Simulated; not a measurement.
Coupled-cluster run, `CS[SiH2][SiH2]N`.

```yaml
crystal:
  periodic: [false, false, false]
  atoms:
    - {symbol: C, position_ang: [-1.746606, 1.137808, 0.721026]}
    - {symbol: S, position_ang: [-0.070904, 1.808667, 0.920350]}
    - {symbol: Si, position_ang: [1.006677, -0.015147, 1.236188]}
    - {symbol: Si, position_ang: [0.744578, -1.337884, -0.681930]}
    - {symbol: N, position_ang: [0.821004, -0.211561, -1.973545]}
    - {symbol: H, position_ang: [-2.406791, 1.986372, 0.543730]}
    - {symbol: H, position_ang: [-1.805696, 0.460824, -0.131794]}
    - {symbol: H, position_ang: [-2.070377, 0.621794, 1.624798]}
    - {symbol: H, position_ang: [0.523272, -0.703533, 2.467389]}
    - {symbol: H, position_ang: [2.416240, 0.410583, 1.439608]}
    - {symbol: H, position_ang: [1.819362, -2.361856, -0.808332]}
    - {symbol: H, position_ang: [-0.537542, -2.105930, -0.587057]}
    - {symbol: H, position_ang: [0.573179, 0.750055, -1.801256]}
    - {symbol: H, position_ang: [0.720603, -0.469395, -2.940376]}
basis:
  gaussian: {orbitals: def2-TZVPP}
correlation: {method: ccsd_t}
```

```sh
$ dft run in.yaml --threads 2 --pin off --events-out ev --progress --plain --max-ram 22528MiB --backend cuda --devices 0, --max-vram 18GiB
```

Log, shortened:

```
Functional definition: HF
1789 factors; integrals over basis functions are off by at most 1.1e-3 eV
mean field evaluation 1: about -29195.5383 eV, gradient 3.9e1 eV
mean field evaluation 2: about -29195.8674 eV, gradient 3.9e1 eV
mean field evaluation 4: about -29199.8258 eV, gradient 4.2e0 eV
mean field evaluation 8: about -29199.9044 eV, gradient 2.3e-1 eV
mean field -29199.90468031 eV, -1073.0767045953 hartree, gradient 5.8e-6 eV, S^2 0.000000; 0 other end points of the search recorded, 0 dependent functions left out
17 core orbitals not correlated: weight in the atoms' cores, before any rotation towards them, 1.000 or more for the frozen orbitals, at most 0.000 for the correlated occupied ones
reference -29199.90468031 eV, -1073.0767045953 hartree; 16, 16 occupied and 281, 281 virtual orbitals, 1789 factors
second order -22.35571329 eV of doubles, -0.00000000 eV of singles
cycle   1  -23.54641862 eV  change    -1.2e0 eV  update   1.0e-1
cycle   2  -24.19141817 eV  change   -6.4e-1 eV  update   3.1e-2
cycle   3  -24.28013259 eV  change   -8.9e-2 eV  update   1.3e-2
cycle   4  -24.27161625 eV  change    8.5e-3 eV  update   3.4e-3
cycle   5  -24.27102720 eV  change    5.9e-4 eV  update   1.4e-3
cycle   6  -24.27089999 eV  change    1.3e-4 eV  update   4.0e-4
cycle   7  -24.27073437 eV  change    1.7e-4 eV  update   1.5e-4
cycle   8  -24.27074753 eV  change   -1.3e-5 eV  update   5.2e-5
cycle   9  -24.27075783 eV  change   -1.0e-5 eV  update   2.0e-5
perturbative correction -0.98614228 eV, -0.0362400605 hartree
Total energy: -29225.16158043 eV, -1074.0048785548 hartree
```

Hardware: 2 threads of an AMD EPYC 7R13 on a shared host and a share of an NVIDIA H100 80 GB. Wall time 9 s, peak host memory 0.85 GiB.

MP2 recovers 88.5 % of the CCSD(T) correlation energy and the triples give 3.9 %; T1 = 0.0113.
